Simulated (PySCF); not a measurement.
**Vertical excitation energies**

Species: ZrCpH3, C5H8Zr (singlet state).
SMILES: `[H][Zr+]1234([H])([H])<-[cH]5[cH]->1[cH]->2[cH-]->3[cH]->45`

Method used: TDDFT B3LYP/def2-SVPD, vertical, gas phase, core orbitals frozen in the response, def2 core potentials past Kr (PySCF 2.14.0, density-fitted response routines). Isolated species at its PBE0-D3(BJ)/def2-SVP geometry, gas phase. Spin–orbit coupling is left out.

List the vertical singlet excitations with oscillator strengths and describe the spectrum.

```
state  E (eV)  λ (nm)  ν̃ (cm⁻¹)       f   main configurations (H = HOMO, L = LUMO)
   S1    4.08   303.9      32900  0.0002                   H-1→L (53%), H→L+1 (41%)
   S2    4.22   294.0      34010  0.0048      H→L (23%), H-1→L+1 (22%), H→L+1 (21%)
   S3    4.23   293.4      34090  0.0068    H→L+1 (23%), H-1→L+1 (20%), H-1→L (20%)
   S4    4.37   283.5      35270  0.0029                 H-1→L+2 (73%), H→L+2 (10%)
   S5    4.38   283.2      35310  0.0017                 H→L+2 (66%), H-1→L+2 (11%)
   S6    4.51   274.6      36410   0.028                   H-1→L+1 (47%), H→L (39%)
   S7    4.61   268.7      37210  0.0001                 H-2→L (63%), H-3→L+1 (29%)
   S8    4.71   263.0      38020   0.024                 H-2→L+1 (70%), H-3→L (20%)
   S9    4.77   259.9      38480  0.0089  H-2→L+2 (45%), H-3→L+1 (18%), H-3→L (16%)
```

Triplets (Tamm–Dancoff): T1 3.76 eV, H-1→L (63%), H→L+1 (30%); T2 3.79 eV, H→L (28%), H→L+1 (25%), H-1→L+1 (19%); T3 3.80 eV, H→L+1 (30%), H→L (18%), H-1→L+1 (16%); T4 3.89 eV, H-1→L+1 (52%), H→L (36%).

The lowest singlet comes at 304 nm (394 kJ/mol) in the ultraviolet; it is dark (f under 0.0005); its leading configuration is HOMO-1→LUMO (53%). The strongest level in the table is S6 at 4.51 eV (275 nm, f = 0.028). S2/S3 and S4/S5 lie within about 0.01 eV of each other in each set. For S1 the Löwdin share of zirconium is 47% in HOMO-1 and 68% in LUMO; for S6 the Löwdin share of zirconium is 47% in HOMO-1 and 68% in LUMO+1. Weighted by f, the mean energy of these states is 4.55 eV. The listed states span 0.69 eV. Orbital energies (eV): HOMO-3 -7.69, HOMO-2 -7.65, HOMO-1 -7.48, HOMO -7.46, LUMO -1.93, LUMO+1 -1.91, LUMO+2 -1.75. Orbitals of the list HOMO-3 to LUMO+2 that lie within 0.01 eV of each other are written together with a slash and their weights summed (≥ marks a lower bound); for degenerate orbitals outside that list single weights are arbitrary. The window holds the lowest 10 singlets. The highest level found (4.80 eV, f 0.012 so far) is left out, since the window may have cut off a degenerate partner.

Run time: the TDDFT B3LYP/def2-SVPD run behind this (14 atoms in its input) needed 3.3 min of wall time on one thread of Intel Xeon 6975P-C, with a peak memory of 1 GiB. The host was shared, so the time is rough.
